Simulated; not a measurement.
Task: Species: Ac. Configuration: [Rn] 6d0.5 7s2 7p0.5 (fractional occupations, a model configuration). Calculated with a radial shooting solver on a logarithmic mesh with Libxc functionals: scalar-relativistic Kohn-Sham, PBE, spin-polarised, spherical densities, finite nucleus; open shells are filled with parallel spins first (spin-orbit coupling, left out, can overturn this in heavy ions); Fermi nuclear charge, rms radius 5.6697 fm. Some entries of the table are withheld. Estimate them.

orbital,occ.,eigenvalue (Ry),<r> (bohr),<r^2> (bohr^2)
1s up,1,-7863.673,0.01433,0.0002873
1s down,1,-7863.673,0.01433,0.0002873
2s up,1,-1451.951,0.06021,0.004311
2s down,1,-1451.950,0.06021,0.004311
2p up,3,-1220.067,0.05562,0.003791
2p down,3,-1220.066,0.05562,0.003791
3s up,1,-362.1591,0.1553,0.02761
3s down,1,-362.1589,0.1553,0.02761
3p up,3,-297.1793,0.1588,0.02926
3p down,3,-297.1790,0.1588,0.02926
3d up,5,-237.7222,0.1442,0.02431
3d down,5,-237.7219,0.1442,0.02431
4s up,1,-90.04744,0.3378,0.1287
4s down,1,-90.04703,0.3378,0.1287
4p up,3,-68.78159,0.3625,0.1492
4p down,3,-68.78120,0.3625,0.1492
4d up,5,-46.33896,0.3773,0.1639
4d down,5,-46.33849,0.3773,0.1639
4f up,7,-22.19474,0.3787,0.1688
4f down,7,-22.19422,0.3787,0.1688
5s up,1,-19.37627,0.7144,0.5702
5s down,1,-19.37479,0.7144,0.5702
5p up,3,-12.95967,0.8046,0.7266
5p down,3,-12.95829,0.8046,0.7266
5d up,5,-5.97655,0.9607,1.050
5d down,5,-5.97519,0.9606,1.049
6s up,1,-3.06629,1.600,2.857
6s down,1,-3.05920,1.597,2.849
6p up,3,-1.56412,1.969,4.365
6p down,3,-1.55131,1.964,4.341
7s up,1,-0.34355,4.245,20.26
7s down,1,-0.31564,4.243,20.28
6d up,0.5,(1),3.416,13.79
6d down,0,(2),3.391,13.61
7p up,0.5,-0.12649,5.982,(3)
7p down,0,-0.09969,6.039,(4)

Result: 
(1) 6d up eigenvalue (Ry): -0.23030
(2) 6d down eigenvalue (Ry): -0.20607
(3) 7p up <r^2> (bohr^2): 40.72
(4) 7p down <r^2> (bohr^2): 41.48

Timing: the run behind this needed 0.36 s on one thread (processor not recorded).
